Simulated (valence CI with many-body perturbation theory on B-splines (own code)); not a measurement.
Results of a calculation; reference values are marked as such.
## Ds XCV: what each term of the Hamiltonian does

Level of theory: configuration interaction combined with many-body perturbation theory (CI+MBPT): six valence electrons over a frozen Dirac-Fock core [Ne], radial functions for each j: 9 s, 9 p, 8 d, 6 f, 3 g, 1 h, with the one-electron correlation potential Σ1, the two-electron term Σ2, the three-electron term Σ3, Breit, model QED; selected CI, second order for the rest, scaled by the run's own slope (own B-spline code, finite nucleus).

No measured spectrum was set against this ion. As an estimate, large intervals hold to a few tenths of a per cent, small ones and those within an open d or f shell to about a per cent. Among the levels kept, up to 1600 cm⁻¹ of a level comes from second order outside the variational space, and about a tenth of that is noise between levels of different J, which matters for small intervals.

Each rung adds one term. CI alone is the Dirac-Coulomb CI over the frozen core; QED comes last and gives the full result, which names the levels. Energies are above (3s^2 3p1/2^2 3p3/2^2) J=2 on the same rung, in Ry.

Levels are named by their leading jj configuration (3d3/2^4 stands for four electrons in 3d with j = 3/2), which in mixed levels can hold well under half, so a name can repeat and another be missing.

```csv
Level,CI alone
(3s^2 3p1/2^2 3p3/2^2) J=0,2.31
(3s^2 3p1/2^2 3p3/2 3d3/2) J=2,29.63
(3s^2 3p1/2^2 3p3/2 3d3/2) J=3,30.83
(3s^2 3p1/2^2 3p3/2 3d3/2) J=1,30.74
(3s^2 3p1/2^2 3p3/2 3d3/2) J=0,30.63
(3s^2 3p1/2^2 3d3/2^2) J=2,60.54
(3s^2 3p1/2^2 3d3/2^2) J=0,63.51
(3s^2 3p1/2^2 3p3/2 3d5/2) J=4,67.14
(3s^2 3p1/2^2 3p3/2 3d5/2) J=2,68.25
(3s^2 3p1/2^2 3p3/2 3d5/2) J=3,70.37
(3s^2 3p1/2^2 3p3/2 3d5/2) J=1,71.66
(3s^2 3p1/2^2 3d3/2 3d5/2) J=3,98.78
(3s^2 3p1/2^2 3d3/2 3d5/2) J=2,100.05
(3s^2 3p1/2^2 3d3/2 3d5/2) J=4,100.70
(3s^2 3p1/2^2 3d3/2 3d5/2) J=1,100.61
(3s^2 3p1/2^2 3d5/2^2) J=4,138.04
```

(1) What do these energies become with core correlation, Breit and QED?

(2) How does the ionisation energy move along the ladder, and which term matters most?

## Answers

(1) (3s^2 3p1/2^2 3p3/2^2) J=0 2.46 (+0.154); (3s^2 3p1/2^2 3p3/2 3d3/2) J=2 29.14 (-0.490); (3s^2 3p1/2^2 3p3/2 3d3/2) J=3 30.19 (-0.632); (3s^2 3p1/2^2 3p3/2 3d3/2) J=1 30.28 (-0.457); (3s^2 3p1/2^2 3p3/2 3d3/2) J=0 30.35 (-0.276); (3s^2 3p1/2^2 3d3/2^2) J=2 59.57 (-0.973); (3s^2 3p1/2^2 3d3/2^2) J=0 62.84 (-0.673); (3s^2 3p1/2^2 3p3/2 3d5/2) J=4 65.95 (-1.186); (3s^2 3p1/2^2 3p3/2 3d5/2) J=2 67.16 (-1.089); (3s^2 3p1/2^2 3p3/2 3d5/2) J=3 69.18 (-1.188); (3s^2 3p1/2^2 3p3/2 3d5/2) J=1 70.69 (-0.969); (3s^2 3p1/2^2 3d3/2 3d5/2) J=3 97.16 (-1.625); (3s^2 3p1/2^2 3d3/2 3d5/2) J=2 98.47 (-1.578); (3s^2 3p1/2^2 3d3/2 3d5/2) J=4 98.83 (-1.865); (3s^2 3p1/2^2 3d3/2 3d5/2) J=1 99.28 (-1.330); (3s^2 3p1/2^2 3d5/2^2) J=4 135.72 (-2.327).

(2) CI alone 15288, + Σ1 15289, + Σ2 15289, + Σ3 15288, + Breit 15270, + QED 15265 eV. The largest step is Breit, -18 eV. NIST lists 15300 ± 400 eV (theoretical).

Timing: the run behind this took 6.9 min of wall time on one thread of Intel Xeon at 2.3 GHz. The host was shared with other jobs, which can slow a run.
